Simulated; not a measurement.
Born–Oppenheimer molecular dynamics of Cl₃FH₂OSi (8 atoms, charge 0, multiplicity 1). It starts at the highest image of a converged band, a first-order saddle point between two minima.

These are results of RKS B3LYP-D4/def2-SVP, not measurements.

```json
{"ensemble": "NVE (velocity Verlet)", "time step": "0.5 fs", "steps asked": "190", "starting velocities drawn for": "300 K", "seed": "8924"}
```

Frames 5 fs apart, positions in Å, forces in eV/Å.

Velocities at 15.0 fs (Å/ps):

```
Si 5.65 1.76 1.81
F -5.38 -3.48 2.45
Cl 0.52 0.83 2.35
Cl -2.04 -0.95 -1.65
Cl 0.00 1.56 -1.31
H -1.02 -29.12 25.51
O -0.34 -0.13 -6.87
H 3.89 -2.67 8.16
```

```xyz
8
Properties=species:S:1:pos:R:3:forces:R:3 time_fs=15.0 energy_less_start_eV=-0.025 T=333
Si -0.327 0.420 -0.137 1.24 -0.12 -0.29
F -0.945 -1.312 0.556 -1.69 -0.99 0.26
Cl -1.164 -0.135 -1.961 0.02 -0.07 0.25
Cl -1.627 1.320 1.169 0.07 -0.03 0.09
Cl 0.841 2.025 -0.814 0.12 0.12 0.14
H -0.013 -1.586 0.547 0.60 -0.13 0.23
O 1.051 -0.570 0.456 -1.15 1.08 -0.55
H 1.853 -0.279 0.028 0.79 0.13 -0.15
8
Properties=species:S:1:pos:R:3:forces:R:3 time_fs=20.0 energy_less_start_eV=-0.141 T=482
Si -0.294 0.427 -0.130 0.74 -0.29 -0.62
F -0.976 -1.337 0.571 -0.02 -1.35 0.54
Cl -1.161 -0.131 -1.948 0.05 -0.06 0.35
Cl -1.637 1.315 1.161 0.26 -0.11 0.03
Cl 0.841 2.034 -0.821 0.23 0.31 0.13
H -0.050 -1.685 0.682 -0.83 0.73 -0.20
O 1.043 -0.563 0.418 0.34 0.91 -0.62
H 1.922 -0.285 0.070 -0.77 -0.14 0.40
8
Properties=species:S:1:pos:R:3:forces:R:3 time_fs=25.0 energy_less_start_eV=-0.239 T=608
Si -0.255 0.433 -0.128 -0.19 0.32 -1.03
F -1.015 -1.376 0.591 -1.42 -0.45 0.26
Cl -1.158 -0.127 -1.933 0.09 -0.08 0.42
Cl -1.644 1.309 1.153 0.53 -0.26 -0.09
Cl 0.844 2.044 -0.826 0.32 0.53 0.09
H -0.155 -1.679 0.802 0.87 -0.25 0.09
O 1.033 -0.545 0.373 -0.73 -0.25 0.42
H 1.927 -0.289 0.160 0.52 0.44 -0.16
8
Properties=species:S:1:pos:R:3:forces:R:3 time_fs=30.0 energy_less_start_eV=-0.266 T=642
Si -0.218 0.442 -0.134 -1.66 1.00 -1.25
F -1.065 -1.424 0.616 0.44 -0.71 0.62
Cl -1.155 -0.124 -1.915 0.11 -0.12 0.36
Cl -1.649 1.302 1.145 0.78 -0.36 -0.20
Cl 0.848 2.058 -0.830 0.45 0.72 0.05
H -0.181 -1.681 0.901 -0.65 0.15 -0.36
O 1.020 -0.529 0.332 1.06 -0.76 0.78
H 1.941 -0.225 0.238 -0.53 0.08 0.00
8
Properties=species:S:1:pos:R:3:forces:R:3 time_fs=35.0 energy_less_start_eV=-0.316 T=706
Si -0.195 0.458 -0.151 -2.22 1.26 -1.10
F -1.115 -1.479 0.647 0.11 -0.44 0.39
Cl -1.150 -0.122 -1.895 0.04 -0.19 0.15
Cl -1.648 1.292 1.135 0.90 -0.39 -0.26
Cl 0.855 2.077 -0.834 0.54 0.84 0.01
H -0.246 -1.677 0.960 -0.14 -0.14 -0.13
O 1.018 -0.524 0.304 0.87 -0.91 0.95
H 1.899 -0.121 0.316 -0.10 -0.03 -0.02
8
Properties=species:S:1:pos:R:3:forces:R:3 time_fs=40.0 energy_less_start_eV=-0.405 T=822
Si -0.190 0.485 -0.178 -1.45 0.68 -0.42
F -1.166 -1.540 0.682 -0.60 -0.25 0.04
Cl -1.145 -0.121 -1.874 -0.16 -0.32 -0.25
Cl -1.641 1.280 1.124 0.86 -0.33 -0.22
Cl 0.866 2.102 -0.839 0.55 0.85 0.00
H -0.313 -1.715 0.995 0.66 -0.27 0.18
O 1.028 -0.532 0.289 -0.22 -0.27 0.63
H 1.842 -0.026 0.384 0.35 -0.08 0.05
8
Properties=species:S:1:pos:R:3:forces:R:3 time_fs=45.0 energy_less_start_eV=-0.439 T=866
Si -0.197 0.518 -0.207 -0.09 -0.11 0.45
F -1.219 -1.604 0.720 1.42 -0.62 0.68
Cl -1.142 -0.122 -1.854 -0.42 -0.49 -0.78
Cl -1.628 1.265 1.111 0.67 -0.19 -0.09
Cl 0.880 2.132 -0.843 0.47 0.74 0.00
H -0.324 -1.792 1.031 -1.29 0.29 -0.57
O 1.036 -0.543 0.284 -0.41 1.07 0.40
H 1.819 0.028 0.462 -0.35 -0.68 -0.09
8
Properties=species:S:1:pos:R:3:forces:R:3 time_fs=50.0 energy_less_start_eV=-0.460 T=895
Si -0.204 0.550 -0.233 1.28 -0.40 1.00
F -1.266 -1.674 0.761 -1.74 0.10 -0.40
Cl -1.141 -0.127 -1.840 -0.62 -0.65 -1.18
Cl -1.611 1.249 1.097 0.38 -0.04 0.12
Cl 0.898 2.167 -0.847 0.27 0.51 0.02
H -0.418 -1.851 1.013 1.89 -0.34 0.46
O 1.034 -0.542 0.284 -2.17 0.60 -0.22
H 1.793 -0.019 0.535 0.71 0.23 0.20
8
Properties=species:S:1:pos:R:3:forces:R:3 time_fs=55.0 energy_less_start_eV=-0.529 T=982
Si -0.201 0.579 -0.251 1.81 -0.33 0.98
F -1.317 -1.747 0.804 1.56 -0.52 0.42
Cl -1.145 -0.136 -1.834 -0.58 -0.64 -1.21
Cl -1.591 1.232 1.085 0.10 0.12 0.35
Cl 0.918 2.206 -0.851 0.06 0.24 0.04
H -0.390 -1.919 1.004 -1.39 0.41 -0.43
O 1.008 -0.528 0.283 -0.76 1.06 0.21
H 1.823 -0.085 0.618 -0.79 -0.35 -0.36
8
Properties=species:S:1:pos:R:3:forces:R:3 time_fs=60.0 energy_less_start_eV=-0.655 T=1143
Si -0.184 0.605 -0.261 1.38 0.03 0.29
F -1.362 -1.823 0.849 -0.45 -0.13 0.01
Cl -1.152 -0.149 -1.836 -0.30 -0.42 -0.83
Cl -1.571 1.217 1.075 -0.11 0.24 0.52
Cl 0.938 2.247 -0.854 -0.11 -0.01 0.07
H -0.451 -1.936 0.941 0.61 0.05 -0.02
O 0.963 -0.501 0.283 -1.45 -0.11 -0.22
H 1.778 -0.179 0.661 0.44 0.36 0.17
8
Properties=species:S:1:pos:R:3:forces:R:3 time_fs=65.0 energy_less_start_eV=-0.699 T=1201
Si -0.155 0.632 -0.269 -0.06 0.73 -0.73
F -1.406 -1.902 0.894 0.14 -0.16 0.03
Cl -1.161 -0.166 -1.843 0.09 -0.07 -0.31
Cl -1.551 1.203 1.068 -0.22 0.35 0.57
Cl 0.957 2.287 -0.858 -0.19 -0.21 0.09
H -0.476 -1.933 0.874 0.01 0.10 -0.04
O 0.903 -0.475 0.282 0.54 -0.79 0.57
H 1.743 -0.225 0.700 -0.31 0.05 -0.18
8
Properties=species:S:1:pos:R:3:forces:R:3 time_fs=70.0 energy_less_start_eV=-0.632 T=1115
Si -0.127 0.665 -0.283 -1.40 1.19 -1.44
F -1.449 -1.984 0.940 1.48 0.03 -0.24
Cl -1.170 -0.182 -1.852 0.43 0.26 0.10
Cl -1.533 1.192 1.065 -0.23 0.44 0.51
Cl 0.975 2.326 -0.860 -0.19 -0.34 0.08
H -0.507 -1.896 0.785 -1.31 -0.07 0.24
O 0.848 -0.461 0.289 1.32 -1.51 0.81
H 1.686 -0.248 0.724 -0.11 -0.01 -0.06
```

Of the whole run (95 fs, mean temperature of the second half 975 K): The conserved energy stayed within 0.09 meV per atom of its start (net change -0.036 meV per atom), so the integration is sound. The kinetic energy rose, since the run started high on the potential surface and went downhill. It ends in pieces (Cl3HOSi + FH), so much of that is their flight and rotation, not heat. A run of 0.095 ps of so small a system gives no equilibrium averages. The orbitals stay closed-shell, which can raise the energy where a bond breaks towards radicals; this wasn't checked here.

The run took 9.1 min on 2 threads of Intel(R) Xeon(R) Platinum 8488C (Sapphire Rapids) (shared host), peak memory 0.3 GiB.
